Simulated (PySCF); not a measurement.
PySCF job for CHAlF₄O, SMILES F[C]([Al]([F])[OH])(F)F, PBE/def2-TZVP. The structure is a stationary point at PBE0-D3(BJ)/def2-SVP. One conformer was computed; it need not be the lowest.

```python
import numpy as np
from pyscf import gto, scf, dft, lo
from pyscf.data import radii
from pyscf.prop.polarizability import rks as pol

mol = gto.M(
    atom='''
    Al   -0.01835338    0.25003632    0.97794408
    C     0.00571799   -0.22174125   -0.96972831
    F    -0.47615528    0.75561605   -1.75399930
    F    -0.72822382   -1.32096376   -1.22395861
    F     1.25512709   -0.48295667   -1.39853075
    F    -0.55756104    1.74513544    1.44419801
    O     0.52157576   -0.91281512    2.06013813
    H     0.59299763   -0.88898315    3.01460778
    ''',
    basis='def2-TZVP',
    charge=0,
    spin=0,
    max_memory=1600,
    verbose=4,
)
mf = dft.RKS(mol, xc='pbe').density_fit(auxbasis='def2-universal-jkfit')
mf.grids.level = 3
mf.conv_tol = 1e-10
mf.max_cycle = 100
mf.kernel()
mf.analyze()

dm = mf.make_rdm1()
dma, dmb = (dm[0], dm[1]) if dm.ndim == 3 else (dm / 2, dm / 2)
S, Zs, sl = mol.intor('int1e_ovlp'), mol.atom_charges(), mol.aoslice_by_atom()[:, 2:]
def atom_sum(d, blocks=sl):
    return np.array([d[p0:p1].sum() for p0, p1 in blocks])
pop = {'Mulliken': (atom_sum(np.diag(dma @ S)), atom_sum(np.diag(dmb @ S)))}
for name, c in (('lowdin', lo.orth_ao(mol, 'lowdin', pre_orth_ao=None)), ('meta_lowdin', lo.orth_ao(mol, 'meta_lowdin'))):
    c = S @ c
    pop[name] = (atom_sum(np.diag(c.T @ dma @ c)), atom_sum(np.diag(c.T @ dmb @ c)))
orbo = mf.mo_coeff[:, mf.mo_occ > 0]
c = S @ lo.vec_lowdin(lo.iao.iao(mol, orbo), S)
ref = lo.iao.reference_mol(mol).aoslice_by_atom()[:, 2:]
pop['IAO'] = (atom_sum(np.diag(c.T @ dma @ c), ref), atom_sum(np.diag(c.T @ dmb @ c), ref))
for name, (a, b) in pop.items():
    print(name, 'charges', (Zs - a - b).round(4), 'spin', (a - b).round(4))
PS, RS = (dma + dmb) @ S, (dma - dmb) @ S
mayer = np.array([[(PS[a:b, c:d] * PS[c:d, a:b].T + RS[a:b, c:d] * RS[c:d, a:b].T).sum() for c, d in sl] for a, b in sl])
c = S @ lo.orth_ao(mol, 'lowdin', pre_orth_ao=None)
wa, wb = c.T @ dma @ c, c.T @ dmb @ c
wiberg = np.array([[2 * (wa[a:b, e:f]**2 + wb[a:b, e:f]**2).sum() for e, f in sl] for a, b in sl])
for i in range(mol.natm):
    for j in range(i):
        if max(mayer[i, j], wiberg[i, j]) > 0.1:
            print(f'bond order {mol.atom_symbol(j)}{j + 1}-{mol.atom_symbol(i)}{i + 1}: Mayer {mayer[i, j]:.3f}, Wiberg (Lowdin) {wiberg[i, j]:.3f}')
# multipoles about the centre of nuclear charge
Zn = np.array([gto.charge(mol.atom_pure_symbol(i)) for i in range(mol.natm)])
O = Zn @ mol.atom_coords() / Zn.sum()
R = mol.atom_coords() - O
with mol.with_common_orig(O):
    r, rr = mol.intor('int1e_r'), mol.intor('int1e_rr').reshape(3, 3, mol.nao, mol.nao)
dip = (Zs @ R - np.einsum('xij,ij->x', r, dma + dmb)) * 2.541746473
q2 = np.einsum('a,ax,ay->xy', Zs, R, R) - np.einsum('xyij,ij->xy', rr, dma + dmb)
quad = (1.5 * q2 - 0.5 * np.trace(q2) * np.eye(3)) * 1.3450342
print('dipole / D', dip.round(4), 'traceless quadrupole (Buckingham) / D A', quad.round(4))
# charges fitted to the electrostatic potential on shells of 1.4 to 2.0 van der Waals radii
rv = radii.VDW[Zn]
leb = dft.LebedevGrid.MakeAngularGrid(50)[:, :3]
pts = np.vstack([p for s in (1.4, 1.6, 1.8, 2.0) for i in range(mol.natm) for p in [mol.atom_coord(i) + s * rv[i] * leb]
                 for p in [p[(np.linalg.norm(p[:, None] - mol.atom_coords(), axis=2) >= s * rv - 1e-6).all(1)]]])
A = 1 / np.linalg.norm(pts[:, None] - mol.atom_coords(), axis=2)
V = A @ Zs - np.hstack([np.einsum('gij,ij->g', mol.intor('int1e_grids', grids=p), dma + dmb) for p in np.array_split(pts, 40)])
n = mol.natm
esp = np.linalg.solve(np.block([[A.T @ A, np.ones((n, 1))], [np.ones((1, n)), np.zeros((1, 1))]]), np.r_[A.T @ V, mol.charge])[:n]
print('ESP charges', esp.round(4))
p = pol.Polarizability(mf)
p.max_cycle_cphf = 60
try:
    alpha = p.polarizability()
except RuntimeError as err:
    print('polarisability failed:', err)
```

Program output:

```
[...]
MO #174 energy= 6.69443933949207   occ= 0
MO #175 energy= 6.69622528663743   occ= 0
MO #176 energy= 6.69680395830844   occ= 0
MO #177 energy= 6.69849736847725   occ= 0
MO #178 energy= 6.70032283631631   occ= 0
MO #179 energy= 6.70608470178486   occ= 0
MO #180 energy= 6.72158401565502   occ= 0
MO #181 energy= 6.72881167229122   occ= 0
MO #182 energy= 6.73894353955365   occ= 0
MO #183 energy= 6.7390708514328    occ= 0
MO #184 energy= 6.74707111231267   occ= 0
MO #185 energy= 6.74916082201999   occ= 0
MO #186 energy= 6.7556125599936    occ= 0
MO #187 energy= 6.81056552224297   occ= 0
MO #188 energy= 6.81261696713832   occ= 0
MO #189 energy= 6.81540739955398   occ= 0
MO #190 energy= 6.89676183413341   occ= 0
MO #191 energy= 6.89959682565599   occ= 0
MO #192 energy= 6.91420418143591   occ= 0
MO #193 energy= 6.95170242005405   occ= 0
MO #194 energy= 7.13095740391975   occ= 0
MO #195 energy= 7.14091156598474   occ= 0
MO #196 energy= 7.18657590968593   occ= 0
MO #197 energy= 7.32488428102915   occ= 0
MO #198 energy= 7.40240848948019   occ= 0
MO #199 energy= 7.40823503141863   occ= 0
MO #200 energy= 7.77774837244232   occ= 0
MO #201 energy= 8.09903248104747   occ= 0
MO #202 energy= 8.11053630409127   occ= 0
MO #203 energy= 8.14551303629021   occ= 0
MO #204 energy= 8.16852537440029   occ= 0
MO #205 energy= 8.19608863598266   occ= 0
MO #206 energy= 8.25784226095507   occ= 0
MO #207 energy= 8.26097163057407   occ= 0
MO #208 energy= 8.28677848475505   occ= 0
MO #209 energy= 8.35912293042217   occ= 0
MO #210 energy= 8.49186603196362   occ= 0
MO #211 energy= 8.50634270264379   occ= 0
MO #212 energy= 8.50669021946427   occ= 0
MO #213 energy= 8.56113219019591   occ= 0
MO #214 energy= 8.59318938712693   occ= 0
MO #215 energy= 8.65993981852857   occ= 0
MO #216 energy= 8.74520833223587   occ= 0
MO #217 energy= 8.81002001817503   occ= 0
MO #218 energy= 8.82743107490204   occ= 0
MO #219 energy= 8.86069083654028   occ= 0
MO #220 energy= 8.87848470210047   occ= 0
MO #221 energy= 9.00560312260217   occ= 0
MO #222 energy= 9.46772378554038   occ= 0
MO #223 energy= 9.63805206207765   occ= 0
MO #224 energy= 22.2875521314779   occ= 0
MO #225 energy= 43.0342023933333   occ= 0
MO #226 energy= 56.3413577990955   occ= 0
MO #227 energy= 56.6010971568458   occ= 0
MO #228 energy= 56.6975346060113   occ= 0
MO #229 energy= 56.7316496063991   occ= 0
 ** Mulliken pop on meta-lowdin orthogonal AOs  **
 ** Mulliken pop  **
pop of  0 Al 1s           1.99996
pop of  0 Al 2s           1.99923
pop of  0 Al 3s           0.66612
pop of  0 Al 4s           0.00854
pop of  0 Al 5s           0.00024
pop of  0 Al 2px          1.99968
pop of  0 Al 2py          1.99975
pop of  0 Al 2pz          1.99976
pop of  0 Al 3px          0.27784
pop of  0 Al 3py          0.32336
pop of  0 Al 3pz          0.48343
pop of  0 Al 4px          0.00359
pop of  0 Al 4py          0.01041
pop of  0 Al 4pz          0.01071
pop of  0 Al 5px          0.00021
pop of  0 Al 5py          0.00026
pop of  0 Al 5pz          0.00063
pop of  0 Al 6px          0.00022
pop of  0 Al 6py          0.00081
pop of  0 Al 6pz          0.00055
pop of  0 Al 3dxy         0.00991
pop of  0 Al 3dyz         0.00883
pop of  0 Al 3dz^2        0.00898
pop of  0 Al 3dxz         0.00674
pop of  0 Al 3dx2-y2      0.00906
pop of  0 Al 4dxy         0.00108
pop of  0 Al 4dyz         0.00299
pop of  0 Al 4dz^2        0.00194
pop of  0 Al 4dxz         0.00137
pop of  0 Al 4dx2-y2      0.00118
pop of  0 Al 4f-3         0.00068
pop of  0 Al 4f-2         0.00073
pop of  0 Al 4f-1         0.00136
pop of  0 Al 4f+0         0.00101
pop of  0 Al 4f+1         0.00087
pop of  0 Al 4f+2         0.00078
pop of  0 Al 4f+3         0.00051
pop of  1 C 1s            1.99987
pop of  1 C 2s            0.99801
pop of  1 C 3s            0.00892
pop of  1 C 4s            0.00144
pop of  1 C 5s            0.00030
pop of  1 C 2px           0.67099
pop of  1 C 2py           0.69664
pop of  1 C 2pz           1.07514
pop of  1 C 3px           0.01228
pop of  1 C 3py           0.01161
pop of  1 C 3pz           0.00862
pop of  1 C 4px           0.00079
pop of  1 C 4py           0.00101
pop of  1 C 4pz           0.00256
pop of  1 C 3dxy          0.00518
pop of  1 C 3dyz          0.00487
pop of  1 C 3dz^2         0.00797
pop of  1 C 3dxz          0.00472
pop of  1 C 3dx2-y2       0.00549
pop of  1 C 4dxy          0.00035
pop of  1 C 4dyz          0.00060
pop of  1 C 4dz^2         0.00094
pop of  1 C 4dxz          0.00038
pop of  1 C 4dx2-y2       0.00028
pop of  1 C 4f-3          0.00061
pop of  1 C 4f-2          0.00017
pop of  1 C 4f-1          0.00042
pop of  1 C 4f+0          0.00059
pop of  1 C 4f+1          0.00019
pop of  1 C 4f+2          0.00013
pop of  1 C 4f+3          0.00055
pop of  2 F 1s            1.99995
pop of  2 F 2s            1.83629
pop of  2 F 3s            0.00466
pop of  2 F 4s            0.00064
pop of  2 F 5s            0.00005
pop of  2 F 2px           1.87070
pop of  2 F 2py           1.72917
pop of  2 F 2pz           1.78712
pop of  2 F 3px           0.00269
pop of  2 F 3py           0.00302
pop of  2 F 3pz           0.00252
pop of  2 F 4px           0.00016
pop of  2 F 4py           0.00024
pop of  2 F 4pz           0.00017
pop of  2 F 3dxy          0.00160
pop of  2 F 3dyz          0.00260
pop of  2 F 3dz^2         0.00110
pop of  2 F 3dxz          0.00111
pop of  2 F 3dx2-y2       0.00139
pop of  2 F 4dxy          0.00020
pop of  2 F 4dyz          0.00030
pop of  2 F 4dz^2         0.00013
pop of  2 F 4dxz          0.00013
pop of  2 F 4dx2-y2       0.00018
pop of  2 F 4f-3          0.00004
pop of  2 F 4f-2          0.00010
pop of  2 F 4f-1          0.00007
pop of  2 F 4f+0          0.00005
pop of  2 F 4f+1          0.00002
pop of  2 F 4f+2          0.00008
pop of  2 F 4f+3          0.00006
pop of  3 F 1s            1.99995
pop of  3 F 2s            1.83786
pop of  3 F 3s            0.00467
pop of  3 F 4s            0.00070
pop of  3 F 5s            0.00005
pop of  3 F 2px           1.80970
pop of  3 F 2py           1.66660
pop of  3 F 2pz           1.91274
pop of  3 F 3px           0.00255
pop of  3 F 3py           0.00203
pop of  3 F 3pz           0.00328
pop of  3 F 4px           0.00018
pop of  3 F 4py           0.00026
pop of  3 F 4pz           0.00014
pop of  3 F 3dxy          0.00301
pop of  3 F 3dyz          0.00122
pop of  3 F 3dz^2         0.00112
pop of  3 F 3dxz          0.00058
pop of  3 F 3dx2-y2       0.00176
pop of  3 F 4dxy          0.00037
pop of  3 F 4dyz          0.00014
pop of  3 F 4dz^2         0.00014
pop of  3 F 4dxz          0.00007
pop of  3 F 4dx2-y2       0.00022
pop of  3 F 4f-3          0.00008
pop of  3 F 4f-2          0.00006
pop of  3 F 4f-1          0.00006
pop of  3 F 4f+0          0.00003
pop of  3 F 4f+1          0.00003
pop of  3 F 4f+2          0.00002
pop of  3 F 4f+3          0.00014
pop of  4 F 1s            1.99995
pop of  4 F 2s            1.83813
pop of  4 F 3s            0.00467
pop of  4 F 4s            0.00070
pop of  4 F 5s            0.00005
pop of  4 F 2px           1.59992
pop of  4 F 2py           1.90530
pop of  4 F 2pz           1.88417
pop of  4 F 3px           0.00225
pop of  4 F 3py           0.00261
pop of  4 F 3pz           0.00297
pop of  4 F 4px           0.00029
pop of  4 F 4py           0.00014
pop of  4 F 4pz           0.00014
pop of  4 F 3dxy          0.00163
pop of  4 F 3dyz          0.00034
pop of  4 F 3dz^2         0.00106
pop of  4 F 3dxz          0.00194
pop of  4 F 3dx2-y2       0.00270
pop of  4 F 4dxy          0.00021
pop of  4 F 4dyz          0.00005
pop of  4 F 4dz^2         0.00013
pop of  4 F 4dxz          0.00023
pop of  4 F 4dx2-y2       0.00033
pop of  4 F 4f-3          0.00008
pop of  4 F 4f-2          0.00003
pop of  4 F 4f-1          0.00001
pop of  4 F 4f+0          0.00004
pop of  4 F 4f+1          0.00007
pop of  4 F 4f+2          0.00008
pop of  4 F 4f+3          0.00010
pop of  5 F 1s            1.99995
pop of  5 F 2s            1.83810
pop of  5 F 3s            0.00181
pop of  5 F 4s            0.00025
pop of  5 F 5s            0.00004
pop of  5 F 2px           1.88661
pop of  5 F 2py           1.85845
pop of  5 F 2pz           1.90774
pop of  5 F 3px           0.00158
pop of  5 F 3py           0.00092
pop of  5 F 3pz           0.00201
pop of  5 F 4px           0.00017
pop of  5 F 4py           0.00077
pop of  5 F 4pz           0.00016
pop of  5 F 3dxy          0.00184
pop of  5 F 3dyz          0.00163
pop of  5 F 3dz^2         0.00088
pop of  5 F 3dxz          0.00034
pop of  5 F 3dx2-y2       0.00203
pop of  5 F 4dxy          0.00034
pop of  5 F 4dyz          0.00029
pop of  5 F 4dz^2         0.00017
pop of  5 F 4dxz          0.00006
pop of  5 F 4dx2-y2       0.00039
pop of  5 F 4f-3          0.00003
pop of  5 F 4f-2          0.00002
pop of  5 F 4f-1          0.00003
pop of  5 F 4f+0          0.00002
pop of  5 F 4f+1          0.00000
pop of  5 F 4f+2          0.00002
pop of  5 F 4f+3          0.00004
pop of  6 O 1s            1.99993
pop of  6 O 2s            1.61594
pop of  6 O 3s            0.00225
pop of  6 O 4s            0.00073
pop of  6 O 5s            0.00009
pop of  6 O 2px           1.82031
pop of  6 O 2py           1.81856
pop of  6 O 2pz           1.45861
pop of  6 O 3px           0.00453
pop of  6 O 3py           0.00429
pop of  6 O 3pz           0.00307
pop of  6 O 4px           0.00029
pop of  6 O 4py           0.00079
pop of  6 O 4pz           0.00056
pop of  6 O 3dxy          0.00171
pop of  6 O 3dyz          0.00207
pop of  6 O 3dz^2         0.00283
pop of  6 O 3dxz          0.00038
pop of  6 O 3dx2-y2       0.00163
pop of  6 O 4dxy          0.00025
pop of  6 O 4dyz          0.00035
pop of  6 O 4dz^2         0.00011
pop of  6 O 4dxz          0.00008
pop of  6 O 4dx2-y2       0.00024
pop of  6 O 4f-3          0.00003
pop of  6 O 4f-2          0.00009
pop of  6 O 4f-1          0.00018
pop of  6 O 4f+0          0.00067
pop of  6 O 4f+1          0.00018
pop of  6 O 4f+2          0.00008
pop of  6 O 4f+3          0.00003
pop of  7 H 1s            0.62498
pop of  7 H 2s            0.00597
pop of  7 H 3s            0.00656
pop of  7 H 2px           0.00137
pop of  7 H 2py           0.00142
pop of  7 H 2pz           0.00061
 [note: PySCF takes these on meta-Lowdin orbitals]
 ** Mulliken atomic charges  **
charge of    0Al =      1.15666
charge of    1C =      0.47838
charge of    2F =     -0.24654
charge of    3F =     -0.24974
charge of    4F =     -0.25033
charge of    5F =     -0.50670
charge of    6O =     -0.74083
charge of    7H =      0.35910
Dipole moment(X, Y, Z, Debye):  0.29392, -0.26972,  2.40505
Mulliken charges [ 0.6059  0.2446 -0.1286 -0.1324 -0.1332 -0.2944 -0.4788  0.3168] spin [0. 0. 0. 0. 0. 0. 0. 0.]
lowdin charges [ 0.0458 -0.7894  0.214   0.2083  0.2074  0.0074 -0.0782  0.1846] spin [0. 0. 0. 0. 0. 0. 0. 0.]
meta_lowdin charges [ 1.1567  0.4784 -0.2465 -0.2497 -0.2503 -0.5067 -0.7408  0.3591] spin [0. 0. 0. 0. 0. 0. 0. 0.]
IAO charges [ 1.2906  0.4477 -0.2559 -0.2602 -0.2608 -0.5433 -0.7945  0.3765] spin [0. 0. 0. 0. 0. 0. 0. 0.]
bond order Al1-C2: Mayer 0.914, Wiberg (Lowdin) 0.887
bond order Al1-F3: Mayer 0.038, Wiberg (Lowdin) 0.139
bond order C2-F3: Mayer 1.137, Wiberg (Lowdin) 1.793
bond order Al1-F4: Mayer 0.041, Wiberg (Lowdin) 0.146
bond order C2-F4: Mayer 1.124, Wiberg (Lowdin) 1.782
bond order Al1-F5: Mayer 0.041, Wiberg (Lowdin) 0.147
bond order C2-F5: Mayer 1.123, Wiberg (Lowdin) 1.780
bond order Al1-F6: Mayer 1.169, Wiberg (Lowdin) 1.736
bond order Al1-O7: Mayer 1.313, Wiberg (Lowdin) 1.775
bond order Al1-H8: Mayer 0.031, Wiberg (Lowdin) 0.111
bond order O7-H8: Mayer 0.878, Wiberg (Lowdin) 1.016
dipole / D [ 0.2939 -0.2697  2.4051] traceless quadrupole (Buckingham) / D A [[ 1.9774  4.0695  1.7664]
 [ 4.0695 -7.9684 -3.9795]
 [ 1.7664 -3.9795  5.991 ]]
ESP charges [ 0.9945  0.2414 -0.1676 -0.1463 -0.1466 -0.418  -0.809   0.4516]
Isotropic polarizability 40.8681176012
Polarizability anisotropy 8.06638542235
 [note: in bohr^3; PySCF takes this anisotropy from the diagonal elements only. The tensor is not diagonal in this frame, so the rotation-invariant anisotropy is larger]
```

The calculation finished and met its thresholds.

Cost: roughly 2.1 core-minutes.
